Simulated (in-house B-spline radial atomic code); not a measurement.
Ionising Lr with different functionals

Computed with an all-electron radial atomic-structure program (B-spline basis): four-component Dirac-Coulomb Hamiltonian, Fermi nucleus of rms radius 5.94651 fm, spin-restricted, spherical fractional occupations for the functionals. The ionisation energy is the difference of two self-consistent energies, [Rn] 5f14 7s2 7p1 → [Rn] 5f14 7s2, without Breit or QED terms; ε is the level of the shell that loses the electron (mean over j). The electron is taken from both j subshells in proportion to 2j + 1, so the result is a j average, not the step between ground levels.

Hybrids are left out here: with spherical fractional occupations of an open shell their exact exchange keeps a self-interaction that integer-occupation calculations don't have.

```tsv
method	rung	ΔSCF (eV)	-ε(7p) (eV)
LDA VWN5	LDA	4.14	2.11
relativistic LDA	LDA	4.14	2.11
LDA PW92	LDA	4.14	2.11
LDA exchange-only	LDA	3.40	1.44
PBE	GGA	4.02	2.01
PBEsol	GGA	4.01	2.01
BLYP	GGA	3.92	1.88
RPBE	GGA	3.99	1.99
PW91	GGA	4.05	2.03
BP86	GGA	4.14	2.13
AM05	GGA	3.96	1.97
OLYP	GGA	3.80	1.78
```

(1) How do they compare with the NIST value?

Answers

(1) NIST lists 4.96 eV ± 0.05 (measured, ground level to ground level). Errors run from -1.56 to -0.82 eV. The correlated functionals all miss on the same side by more than they spread, so the cause is common to them (Breit-QED terms, spin polarisation, the choice among j levels, multiplet and fine-structure energies, or a listed next ion that isn't the cheapest removal here) and closeness doesn't rank the functionals.

Cost: 12 timed runs behind this needed 5 to 5.7 s of wall time each (median 5.3 s), on one thread (processor not recorded).
